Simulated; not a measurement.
Species: Am. Configuration: [Rn] 5f6 6d1 7s2 (not the ground configuration). All-electron calculation, Dirac Kohn-Sham, PBE, spin-unpolarised, spherical densities, point nucleus; open shells fill j = l - 1/2 first. Program: a radial shooting solver on a logarithmic mesh with Libxc functionals.

Normalised radial functions P(r) = r R(r) (large component), r in bohr:

| r | 6p3/2 | 7s1/2 | 6d3/2 |
|---|---|---|---|
| 0.002621 | 0.0076 | 0.0378 | 0.0002 |
| 0.003076 | 0.0100 | 0.0399 | 0.0002 |
| 0.003609 | 0.0132 | 0.0415 | 0.0004 |
| 0.004236 | 0.0172 | 0.0425 | 0.0005 |
| 0.004971 | 0.0224 | 0.0427 | 0.0007 |
| 0.005833 | 0.0290 | 0.0416 | 0.0011 |
| 0.006845 | 0.0372 | 0.0392 | 0.0016 |
| 0.008033 | 0.0473 | 0.0349 | 0.0023 |
| 0.009427 | 0.0595 | 0.0285 | 0.0033 |
| 0.01106 | 0.0739 | 0.0199 | 0.0048 |
| 0.01298 | 0.0902 | 0.0088 | 0.0070 |
| 0.01523 | 0.1081 | -0.0043 | 0.0100 |
| 0.01788 | 0.1265 | -0.0191 | 0.0142 |
| 0.02098 | 0.1436 | -0.0344 | 0.0200 |
| 0.02462 | 0.1570 | -0.0484 | 0.0277 |
| 0.02889 | 0.1632 | -0.0591 | 0.0378 |
| 0.0339 | 0.1582 | -0.0636 | 0.0504 |
| 0.03979 | 0.1376 | -0.0594 | 0.0654 |
| 0.04669 | 0.0983 | -0.0445 | 0.0823 |
| 0.05479 | 0.0396 | -0.0188 | 0.0993 |
| 0.0643 | -0.0349 | 0.0150 | 0.1139 |
| 0.07546 | -0.1151 | 0.0507 | 0.1221 |
| 0.08926 | -0.1873 | 0.0800 | 0.1185 |
| 0.1047 | -0.2225 | 0.0890 | 0.0985 |
| 0.1229 | -0.2049 | 0.0711 | 0.0595 |
| 0.1442 | -0.1244 | 0.0257 | 0.0028 |
| 0.1693 | 0.0091 | -0.0368 | -0.0638 |
| 0.1986 | 0.1617 | -0.0951 | -0.1261 |
| 0.2331 | 0.2805 | -0.1231 | -0.1655 |
| 0.2736 | 0.3104 | -0.1014 | -0.1642 |
| 0.321 | 0.2202 | -0.0296 | -0.1131 |
| 0.3767 | 0.0231 | 0.0683 | -0.0176 |
| 0.4421 | -0.2176 | 0.1505 | 0.1000 |
| 0.5188 | -0.4081 | 0.1746 | 0.2053 |
| 0.6088 | -0.4612 | 0.1192 | 0.2624 |
| 0.7145 | -0.3352 | -0.0023 | 0.2461 |
| 0.8384 | -0.0563 | -0.1442 | 0.1521 |
| 0.9839 | 0.2931 | -0.2487 | -0.0014 |
| 1.155 | 0.6120 | -0.2706 | -0.1821 |
| 1.355 | 0.8206 | -0.1952 | -0.3550 |
| 1.59 | 0.8839 | -0.0394 | -0.4919 |
| 1.866 | 0.8145 | 0.1565 | -0.5767 |
| 2.19 | 0.6583 | 0.3457 | -0.6066 |
| 2.57 | 0.4718 | 0.4899 | -0.5895 |
| 3.016 | 0.3007 | 0.5677 | -0.5387 |
| 3.539 | 0.1699 | 0.5749 | -0.4668 |
| 4.153 | 0.0841 | 0.5197 | -0.3832 |
| 4.873 | 0.0357 | 0.4208 | -0.2958 |
| 5.719 | 0.0127 | 0.3051 | -0.2135 |
| 6.711 | 0.0037 | 0.1980 | -0.1438 |
| 7.876 | 0.0009 | 0.1139 | -0.0895 |
| 9.242 | 0.0002 | 0.0570 | -0.0505 |
| 10.85 | 0.0000 | 0.0243 | -0.0254 |
| 12.73 | 0.0000 | 0.0086 | -0.0112 |

6p3/2: eigenvalue -22.365 eV, 4 radial nodes at r = 0.0598, 0.168, 0.383, 0.861 bohr, <r> = 1.79 bohr, 90 % of the charge inside 2.60 bohr. 7s1/2: eigenvalue -4.373 eV, 6 radial nodes at r = 0.0145, 0.0601, 0.154, 0.338, 0.713, 1.64 bohr, <r> = 3.91 bohr, 90 % of the charge inside 5.75 bohr. 6d3/2: eigenvalue -2.311 eV, 3 radial nodes at r = 0.145, 0.386, 0.983 bohr, <r> = 3.11 bohr, 90 % of the charge inside 5.00 bohr.

The calculation behind this took 0.27 s (wall time) on one thread (processor not recorded).
